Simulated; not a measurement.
Problem. Name a neutral molecule of B, C, N, Si and H with LUMO energy (PBE/def2-TZVPP) between -2.50 and -2.20 eV and HOMO energy (PBE0/def2-TZVPP) between -6.70 and -6.40 eV (PBE0-D4/def2-TZVP geometry).

Solution. `BC[SiH2]N=C=C` (-2.30 eV, -6.53 eV); `CB[SiH](N)N` (-2.47 eV, -6.59 eV). Other molecules can fit too; these were computed, each in one conformer that needn't be the lowest.

Wall time of a run on species here: PBE0-D4/def2-TZVP vibrational analysis, 9.6 min. It ran on 4 threads (processor not recorded). Development build of the program.
